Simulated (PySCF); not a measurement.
**Vertical excitation energies**

Species: C2H2BrF.
InChI=1S/C2H2BrF/c3-1-2-4/h1-2H/b2-1+

Computed, not measured: PySCF 2.14.0, density-fitted response routines, TDDFT CAM-B3LYP/def2-SVPD, vertical, gas phase, core orbitals frozen in the response. Isolated species at its PBE0-D3(BJ)/def2-SVP geometry, gas phase. Relativistic effects, spin–orbit coupling among them, are left out although an element past zinc is present.

| state | λ (nm) | E (eV) | f | \|μ\| (D) | symmetry | main configurations (H = HOMO, L = LUMO) |
| --- | --- | --- | --- | --- | --- | --- |
| S1 | 222.0 | 5.58 | 0.0018 | 0.29 | – | H→L (90%) |
| S2 | 189.9 | 6.53 | 0.242 | 3.13 | A′ | H→L+1 (96%) |
| S3 | 184.3 | 6.73 | 0.0031 | 0.35 | A′ | H-1→L (90%) |
| S4 | 174.4 | 7.11 | 0.0018 | 0.26 | – | H-1→L+1 (94%) |
| S5 | 173.4 | 7.15 | 0.0087 | 0.57 | A″ | H→L+2 (88%) |
| S6 | 168.7 | 7.35 | 0.0001 | 0.05 | – | H→L+3 (88%) |
| S7 | 155.8 | 7.96 | 0.011 | 0.59 | A″ | H→L+5 (50%), H-2→L (29%) |
| S8 | 149.7 | 8.28 | 0.0063 | 0.45 | A′ | H→L+4 (95%) |
| S9 | 149.3 | 8.31 | 0.077 | 1.56 | A′ | H-1→L+2 (85%) |
| S10 | 149.1 | 8.32 | 0.020 | 0.79 | A″ | H-2→L (42%), H→L+6 (30%), H→L+5 (14%) |

Triplets (Tamm–Dancoff): T1 4.03 eV, H→L+1 (86%), H-2→L+1 (9%); T2 5.04 eV, H→L (86%), H→L+6 (11%); T3 6.01 eV, H-1→L (85%), H-1→L+6 (12%); T4 6.99 eV, H-1→L+1 (96%).

The lowest singlet comes at 222 nm (539 kJ/mol) in the ultraviolet; it is very weak; its leading configuration is HOMO→LUMO (90%). The strongest level in the table is S2 at 6.53 eV (190 nm, f = 0.242). Löwdin shares by element: HOMO carbon 46%, bromine 42%, fluorine 10%; LUMO bromine 68%, carbon 24%, fluorine 4%. Orbital energies (eV): HOMO-3 -12.85, HOMO-2 -11.42, HOMO-1 -10.01, HOMO -8.70, LUMO 0.63, LUMO+1 0.71, LUMO+2 1.54. The listed states span 2.73 eV, and the widest gap between neighbours is 0.94 eV (S1 to S2). Weighted by f, the mean energy of these states is 7.08 eV. The vertical ionisation energy (ΔSCF) is 9.79 eV, 1.47 eV above S10. Symmetry labels in Cs follow from the direction of the transition dipole and are given only for states with f of 0.002 or more. The window holds the lowest 10 singlets.

Run time: the TDDFT CAM-B3LYP/def2-SVPD run behind this (6 atoms in its input) took 15 s of wall time on one thread (processor not recorded).
